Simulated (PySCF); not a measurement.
C₈H₉N₃.
Geometry (GFN2-xTB, Å), atoms numbered from 1 in this order:
```
atom  x, y, z in Å
C1    -3.4178    0.2554   -0.1714
C2    -1.9569   -0.0471   -0.0222
C3    -1.5800   -1.2770    0.5702
C4    -0.2760   -1.6396    0.7635
C5     0.7069   -0.7331    0.3502
N6     2.0489   -0.7763    0.3932
N7     2.4202    0.3559   -0.1400
C8     3.8027    0.7068   -0.2588
N9     1.4764    1.1647   -0.5419
C10    0.3394    0.5110   -0.2491
C11   -1.0049    0.8503   -0.4355
H12   -3.5727    1.1165   -0.8162
H13   -3.9465   -0.5990   -0.5908
H14   -3.8568    0.4720    0.8030
H15   -2.3685   -1.9496    0.8768
H16    0.0002   -2.5796    1.2141
H17    3.9115    1.4170   -1.0756
H18    4.1559    1.1651    0.6671
H19    4.3803   -0.1954   -0.4498
H20   -1.2674    1.7926   -0.8899
```

NICS = −σ at a ghost point: NICS(0) at the centroid of the ring atoms, NICS(1) 1 Å to either side along the normal of their mean plane, zz for the tensor component along that normal. Level: GIAO PBE0/pcSseg-1 (PySCF, non-relativistic, gas phase) on the GFN2-xTB geometry, one conformer.

Ring bond lengths (Å), with Mayer bond orders in brackets: C2–C3 1.416 (1.27), C3–C4 1.367 (1.58), C4–C5 1.400 (1.28), C5–C10 1.429 (1.19), C10–C11 1.399 (1.28), C11–C2 1.372 (1.52); C5–N6 1.343 (1.35), N6–N7 1.305 (1.27), N7–N9 1.306 (1.27), N9–C10 1.344 (1.35), C10–C5 1.429 (1.19).

What do the NICS probes read (ppm)?

| ring | type | NICS(0) | NICS(1), two faces | NICS(1)zz, two faces | rms pucker (Å) | centre to ring atoms, mean (Å) |
| --- | --- | --- | --- | --- | --- | --- |
| C2–C3–C4–C5–C10–C11 | 6-membered carbocycle; formal bonds all aromatic | -8.6 | -10.8 / -10.8 | -26.0 / -26.1 | 0.00 | 1.40 |
| C5–N6–N7–N9–C10 | 5-membered ring with 3 N; formal bonds all aromatic | -15.2 | -15.0 / -14.9 | -37.8 / -37.3 | 0.00 | 1.14 |

What do they say, and how far can they be read as aromaticity?

- C2–C3–C4–C5–C10–C11: mean NICS(1)zz -26.0 ppm, shielded, aromatic by this magnetic criterion (flat ring, no four-coordinate atom), though in fused rings the probe also feels the neighbouring ring.
- C5–N6–N7–N9–C10: mean NICS(1)zz -37.6 ppm, shielded, aromatic by this magnetic criterion (flat ring, no four-coordinate atom), though in fused rings the probe also feels the neighbouring ring.

What does the geometric index give? HOMA = 1 − mean of α(R − Ropt)² over the ring bonds, with Krygowski's 1993 parameters (CC: Ropt 1.388 Å, α 257.7 Å⁻²; CN: Ropt 1.334 Å, α 93.52 Å⁻²; NN: Ropt 1.309 Å, α 130.33 Å⁻²).

- C2–C3–C4–C5–C10–C11: HOMA 0.85 = 1 − EN − GEO, with mean bond length 1.397 Å, EN = α(Ropt − mean)² = 0.022 and GEO = α × variance = 0.125. The geometric and the magnetic index point the same way.
- C5–N6–N7–N9–C10: HOMA 0.91; the largest term is that of C10–C5, α(R − Ropt)² = 0.43. The geometric and the magnetic index point the same way.

What field does 9.4 T along the ring normal induce along that normal at the second NICS(1) probe listed for ring C5–N6–N7–N9–C10, 1 Å off the ring?

NICSzz × B0 = -37.3 ppm × 9.4 T = -351 μT, against the applied field.

How shielded are the nuclei of the rings and their hydrogens (means over atoms taken as equivalent)?

| atoms | environment | σ isotropic (ppm) | principal values of the symmetric part, first atom (ppm) |
| --- | --- | --- | --- |
| C2 | substituted aromatic carbon | 46.4 | -56.4, 21.0, 174.5 |
| C3 | aromatic CH carbon | 54.2 | -49.3, 48.4, 163.6 |
| C4 | aromatic CH carbon | 63.2 | -31.1, 46.6, 174.2 |
| C5 | ring-fusion aromatic carbon | 38.2 | -17.7, -6.3, 138.5 |
| N6 | pyridine-type nitrogen | -82.0 | -298.3, -108.1, 160.3 |
| N7 | pyrrole-type nitrogen | -16.0 | -164.8, 31.0, 85.7 |
| N9 | pyridine-type nitrogen | -80.7 | -291.4, -105.7, 155.1 |
| C10 | ring-fusion aromatic carbon | 36.7 | -18.1, -8.7, 136.8 |
| C11 | aromatic CH carbon | 64.4 | -23.8, 57.0, 160.0 |
| H15 | aromatic hydrogen | 24.13 | 19.8, 24.0, 28.6 |
| H16 | aromatic hydrogen | 23.56 | 19.0, 24.7, 27.0 |
| H20 | aromatic hydrogen | 23.72 | 18.9, 23.9, 28.3 |

The PBE0/pcSseg-1 NMR shielding run behind this (20 atoms in its input) took 60 s on one thread of Intel Xeon Platinum 8488C, with a peak memory of 1 GiB. The machine was shared with other jobs, which can slow a run.
